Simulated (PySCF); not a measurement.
These compounds are isomers of formula C$_{6}$H$_{11}$OP.

A. `InChI=1S/C6H11OP/c1-4-6(2,3)8-5-7/h4H2,1-3H3`
B. `CC1=C[P@]1(=O)C(C)C`
C. `CP1CCC(=O)CC1`

Spectrum 1. ¹³C{¹H} NMR (computed): δ 186.2 (C), 163.9 (CH), 43.5 (CH), 19.8 (CH3), 19.7 (CH3), 19.1 (CH3).

Spectrum 2. ¹³C{¹H} NMR (computed): δ 214.6 (C), 43.1 (CH2), 36.5 (CH2), 17.2 (CH3).

Spectrum 3. ¹³C{¹H} NMR (computed): δ 223.3 (C), 45.4 (C), 41.9 (CH2), 36.8 (CH3), 14.5 (CH3).

Level of theory: geometry: GFN2-xTB, shieldings: GIAO PBE0/pcSseg-1, in PySCF 2.14 (relativity neglected, no solvent model, equivalent nuclei averaged, one computed conformer).

Scale: ¹³C vs TMS (reference shieldings calculated alike). Splittings of carbon signals by F and P are missing where no couplings were computed. Shifts are as computed. Against solution values, carbons near 30 ppm lie about +3 ppm off and those near 130 ppm about +5 ppm. Of 1211 compounds with measured shifts, 218 miss one by over three times the rms of a fit or turn the order of signals round; such compounds aren't used in these exercises.

Match each spectrum to its structure.

Answers

1–B, 2–C, 3–A.

- Spectrum 1 (B): 6 ¹³C signals; δC 163.9 is an alkene CH; δC 19.8 is a methyl carbon.
- Spectrum 2 (C): 4 ¹³C signals; δC 214.6 is a ketone carbonyl carbon; δC 43.1 is an sp3 CH2 α to a carbonyl.
- Spectrum 3 (A): 5 ¹³C signals; δC 41.9 is an sp3 CH2; δC 36.8 is a methyl carbon.

Run times: 3 timed runs behind this (PBE0/pcSseg-1 NMR shielding; inputs of 19 atoms) needed 55 s to 2.1 min of wall time each, on one thread of Arm Neoverse N1 (where recorded). Some hosts were shared, so the times are rough.
